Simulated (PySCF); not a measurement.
Vertical ionisation of several complexes

Computed with PySCF 2.14.0, BP86, def2-SVP on the ligands and scalar-relativistic core potentials on the metal (def2; Stuttgart 1997 for actinides; CRENBL for Ra), no spin-orbit coupling, vacuum. One electron is taken off at the relaxed geometry; the lower of the one or two spin states computed is given. Charges are Mulliken's.

```tsv
compound	state	point group	M–first ligand (Å)	ionisation energy (eV)	−ε(HOMO) (eV)	state after	change of charge on M (e)	spin on M after (e)
[Bi(CCH)3]2+	singlet	D3h	2.068	19.54	17.03	doublet	0.17	-0.06
[Ra(H2O)]2+	singlet	C2v	2.679	22.85	17.36	doublet	0.14	0.00
[La(MeCOO)]2+	singlet	Cs	2.255	20.56	17.26	doublet	0.33	0.03
```

What follows for compound [Pb(NH3)3]2+, state singlet, point group C3, M–first ligand (Å) 2.518?

ionisation energy (eV): 19.29, −ε(HOMO) (eV): 16.41, state after: doublet, change of charge on M (e): 0.33, spin on M after (e): 0.27.

One start shape was tried for each compound. Distances are means of the shortest metal–ligand contacts. Open shells may have lower solutions than those found. Ligands: MeCOO acetate. Where the spin on M lies well between 0 and 1 the hole is shared, which such functionals overdo.

Cost: 12 timed runs behind this (inputs of 4 to 13 atoms) took 0.8 s to 2.2 min of wall time each (median 17 s), on 2 threads of various AMD EPYC, Arm Neoverse and Intel Xeon processors. The hosts were shared with other jobs, which can slow a run.
